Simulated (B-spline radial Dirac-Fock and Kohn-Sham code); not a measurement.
## X-ray lines that fill the L2 vacancy in Db⁴⁺

System: Db⁴⁺, configuration [Rn] 5f14 6d1 (predicted ground configuration).

Input of the calculation (task.json; shells as n, l, electrons):

```json
{"items": [{
  "Z": 105,
  "q": 4,
  "cfg": [[1, 0, 2], [2, 0, 2], [2, 1, 6], [3, 0, 2], [3, 1, 6], [3, 2, 10], [4, 0, 2], [4, 1, 6], [4, 2, 10], [4, 3, 14], [5, 0, 2], [5, 1, 6], [5, 2, 10], [5, 3, 14], [6, 0, 2], [6, 1, 6], [6, 2, 1]],
  "A": 268,
  "rrms": 5.9599,
  "do": ["binding", "quiet", "decay"],
  "holes": ["K", "L1", "L2", "L3", "M1", "M2", "M3", "M4", "M5", "N1", "N2", "N3", "N4", "N5", "N6", "N7"]
}]}
```

Command: `python xray_run.py task.json out`

The computed values come from a B-spline atomic structure program: independent-particle rates on relativistic LDA orbitals of the hole state (multipoles up to L = 3, Coulomb Auger matrix elements, transition energies from Dirac-Fock).

| line | multipole | energy (eV) | width (meV) | share (%) |
| --- | --- | --- | --- | --- |
| L2-L3 | M1 | 7475.7 | 2.27 | 0.0277 |
| Lη (L2-M1) | E1 | 22410.5 | 179 | 2.18 |
| L2-M3 | E2 | 24672.8 | 11.5 | 0.141 |
| Lβ1 (L2-M4) | E1 | 25386.2 | 6030 | 73.6 |
| Lγ5 (L2-N1) | E1 | 28511.1 | 51.2 | 0.625 |
| L2-N3 | E2 | 29233.5 | 3.83 | 0.0468 |
| Lγ1 (L2-N4) | E1 | 29576.8 | 1520 | 18.5 |
| L2-N6 | E2 | 30116.0 | 12.9 | 0.158 |
| L2-O1 | E1 | 30293.5 | 14.8 | 0.181 |
| Lγ6 (L2-O4) | E1 | 30662.3 | 355 | 4.33 |
| L2-P1 | E1 | 30779.9 | 3.22 | 0.0393 |
| L2-O6 | E2 | 30843.2 | 2.33 | 0.0285 |
| L2-P4 | E1 | 30871.4 | 4.06 | 0.0495 |

The listed lines hold 100.0 % of the radiative rate. The radiative width is 8.19 eV in the length form and 8.42 eV in the velocity form; the two differ because the transition energies are not eigenvalue differences of the potential that gave the orbitals.
